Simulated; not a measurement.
Reactions of C₅H₁₂S, SMILES `CCC(C)CS`.

Gas-phase electronic energies from the program, PBE0-D4/def2-TZVP geometries. CBS: MP2 limit from def2 TZ/QZ plus the TZ coupled-cluster correction, frozen cores. This one scheme is used for every species. def2 core potentials past Kr. For Ge, In outer-core shells are correlated without core-valence functions, which leaves a few kJ/mol of doubt a bond. Scalar relativity is left out up to krypton. Each species was taken in one conformer, which may not be the lowest.

Q: Order these by ΔE at CCSD(T)/CBS, lowest first. (Estimate.)
A. `CCC(C)CS` + H₂ → `CCCS` + `CC`
B. `CCC(C)CS` + H₂ → `CCCCS` + CH₄
C. `CCC(C)CS` + `[F][In]([F])[SH]` → `C[S][In]([F])[F]` + `CC(C)CS`
D. `CCC(C)CS` → `CC(C)CCS`
E. `CCC(C)CS` + `C[O][GeH]([OH])[O]C` → `CC[O][GeH]([O]C)[O]C` + `CCCS`

A: B (-0.66 eV), A (-0.55 eV), D (-0.01 eV), C (+0.15 eV), E (+0.53 eV).

Largest T1 diagnostic: 0.016, for `[F][In]([F])[SH]`.

Wall-clock times of runs on species here: PBE0-D4/def2-TZVP vibrational analysis (6 runs), 0.15 s to 4.7 min each. They ran on 2 to 4 threads of Arm Neoverse V1 or Arm Neoverse V2 (where recorded). Some shared hosts; development build.
